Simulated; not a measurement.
AlCNCl₂O⁺, that is AlCl2(NCO) with one electron fewer. Charge 1, multiplicity 2. Geometry PBE-D4/def2-SVP, that of the neutral singlet; atoms count from 1.

```xyz
6

Al   -1.102   -0.127    0.246
Cl   -2.468   -0.544   -1.281
Cl   -1.757    0.060    2.223
N     0.609    0.070   -0.135
C     1.787    0.205   -0.399
O     2.931    0.337   -0.655
```

Q: Estimate the Mulliken populations from the PBE0/def2-TZVP orbitals of the program.

A: 
```csv
atom,charge (e),spin (α − β)
Al1,0.62,-0.06
Cl2,0.04,0.23
Cl3,0.04,0.23
N4,-0.13,0.41
C5,0.46,-0.10
O6,-0.02,0.29
```
Mulliken values depend strongly on the basis.

Q: Where does the spin sit?

A: Summed by element: Al -0.06, Cl 0.46, N 0.41, C -0.10, O 0.29, of 1 unpaired in all. Largest on single atoms: N4 0.41, O6 0.29, Cl2 0.23.

Q: And the Mayer bond orders between heavy atoms (over 0.3)?

A: Al1–Cl2 1.27 (2.09 Å); Al1–Cl3 1.27 (2.09 Å); Al1–N4 1.04 (1.76 Å); N4–C5 1.76 (1.21 Å); C5–O6 2.12 (1.18 Å).
